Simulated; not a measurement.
C2F5, charge +1, singlet, geometry from GFN2-xTB (a state made from the parent by changing its charge).

Input for the program:
Input:
```yaml
crystal:
  periodic: [false, false, false]
  atoms:
    - {symbol: F, position_ang: [1.33876557, -1.30567847, -0.13426292]}
    - {symbol: C, position_ang: [0.89470768, -0.14295715, -0.05303785]}
    - {symbol: F, position_ang: [1.69231790, 0.72838281, 0.34732500]}
    - {symbol: C, position_ang: [-0.67709133, 0.14362895, -0.10956020]}
    - {symbol: F, position_ang: [-0.94545077, -0.11469569, 1.17852704]}
    - {symbol: F, position_ang: [-0.93554188, 1.38027540, -0.39666430]}
    - {symbol: F, position_ang: [-1.29516840, -0.68873192, -0.88652611]}
basis:
  gaussian:
    orbitals: cc-pVDZ
total_charge: 1
magnetization: {spin_polarized: false}
correlation: {method: mp2, electrons: outside_noble_gas}
accuracy: high
```

Task: Estimate the total energy that MP2/cc-pVDZ returns for this input.

Result: -15612.2238 eV

Task: Estimate the number of basis functions that MP2/cc-pVDZ returns for this input.

Result: 98

Task: Give the MP2 correlation energy at the level MP2/cc-pVDZ.

Result: -1.1744 Eh
